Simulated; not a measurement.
`[CH3][V]([NH2])(=[O])[F]` + `[AlH2][SiH2][SiH2]Cl` → `[NH2][V](=[O])([F])[Cl]` + `C[SiH2][SiH2][AlH2]`  (redistribution)

Program: an electronic-structure code. Geometries: PBE0-D4/def2-TZVP. ΔE: electronic, gas phase. CCSD(T)/CBS adds triple-zeta CCSD(T) − MP2 to the extrapolated MP2 energy (def2 sets, frozen cores). DFT in def2-TZVPP. B3LYP here is the variant with VWN-RPA as its local correlation; programs differ in this. For V outer-core shells are correlated without core-valence functions, which leaves a few kJ/mol of doubt a bond. Scalar relativity is left out up to krypton. One conformer a species, not always the lowest. Close contacts that the SMILES don't draw, and that count in the energies: Cl···Al 2.53 Å in `[AlH2][SiH2][SiH2]Cl`.

Is it downhill or uphill in electronic energy at CCSD(T)/CBS, and by how much? (An estimate is asked.)

The program gave: Downhill: ΔE = -20.2 kJ/mol.

What do these levels give: PBE-D4, r2SCAN-D4, B3LYP-D4, ωB97X-V, B2PLYP, PBE, PBE0, MP2/def2-TZVPP, SCS-MP2/def2-TZVPP, HF/def2-QZVPP, HF/CBS(def2), CCSD/CBS(def2)? (Estimate.)

Computed: PBE-D4 -33.2, r2SCAN-D4 -34.3, B3LYP-D4 -32.0, ωB97X-V -23.8, B2PLYP -47.6, PBE -35.5, PBE0 -28.3, MP2/def2-TZVPP -58.5, SCS-MP2/def2-TZVPP -49.6, HF/def2-QZVPP -23.0, HF/CBS(def2) -23.1, CCSD/CBS(def2) -11.7 kJ/mol.

Largest T1 diagnostic among the species: 0.032, so the coupled-cluster value is less sure than usual.

In def2-TZVPP, CCSD(T) changes the Hartree–Fock value by −4.7 kJ/mol (the triples alone add −8.5 kJ/mol) and MP2 changes it by −36.0 kJ/mol. From PBE to PBE0 (25 % exact exchange), in def2-TZVPP and without D4, ΔE moves by +7.3 kJ/mol. The D4 term adds +4.0 kJ/mol with B3LYP and +1.8 kJ/mol with PBE0; it sums over pairs of atoms, weighted by their polarisabilities, and B3LYP, whose exchange is more repulsive, gets the larger term.

Wall times of runs on species here (7 to 13 atoms): PBE-D4/def2-TZVPP single point (4 runs), 3.1 to 7 s each; B3LYP-D4/def2-TZVPP single point (4 runs), 6.5 to 14 s each; r2SCAN-D4/def2-TZVPP single point (4 runs), 6 to 15 s each; MP2/def2-QZVPP single point (4 runs), 26 to 64 s each; PBE0-D4/def2-TZVP relaxation (4 runs), 28 to 56 s each; CCSD(T)/def2-TZVPP single point (4 runs), 2 to 8.8 min each. They ran on 2 to 4 threads of various AMD EPYC and Arm Neoverse processors. The hosts were shared, and the program was a development build.
